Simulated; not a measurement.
All-electron atom: neutral oganesson in [Rn] 5f14 6d10 7s2 7p6 (a chosen configuration; the ground configuration is not known). Calculated with a radial shooting solver on a logarithmic mesh with Libxc functionals: Dirac Kohn-Sham, PBE, spin-unpolarised, spherical densities, finite nucleus; Fermi nuclear charge, rms radius 6.14 fm (estimated from 0.836 A^(1/3) + 0.57 fm).

Normalised radial functions P(r) = r R(r) (large component), r in bohr:

```
   r/bohr * 6d3/2 (the largest magnitude, 1.04, reaches the edge; | marks zero)
 0.001521                             *
 0.001785                             *
 0.002095                             *
 0.002458                             *
 0.002885                             *
 0.003386                             *
 0.003973                             *
 0.004662                             *
 0.005471                             *
 0.006421                             *
 0.007535                             *
 0.008772                             *
  0.01029                             |*
  0.01208                             |*
  0.01418                             |*
  0.01664                             | *
  0.01952                             | *
  0.02291                             |  *
  0.02688                             |   *
  0.03155                             |    *
  0.03702                             |     *
  0.04345                             |      *
  0.05099                             |      *
  0.05983                             |       *
  0.06965                             |      *
  0.08174                             |    *
  0.09592                             |  *
   0.1126                            *|
   0.1321                       *     |
    0.155                    *        |
   0.1819                   *         |
   0.2135                     *       |
   0.2505                          *  |
    0.294                             |   *
    0.345                             |          *
   0.4049                             |              *
   0.4751                             |            *
   0.5531                             |      *
   0.6491                          *  |
   0.7617               *             |
   0.8939      *                      |
    1.049  *                          |
    1.231  *                          |
    1.445      *                      |
    1.695            *                |
    1.989                  *          |
    2.334                      *      |
     2.74                         *   |
    3.215                           * |
    3.743                            *|
    4.392                             *
    5.154                             *
    6.048                             *
    7.098                             *
    8.329                             *
    9.775                             *
```

6d3/2: eigenvalue -39.168 eV, 3 radial nodes at r = 0.107, 0.271, 0.619 bohr, <r> = 1.26 bohr, 90 % of the charge inside 1.83 bohr.

Timing: the calculation behind this took 0.33 s of wall time on one thread (processor not recorded).
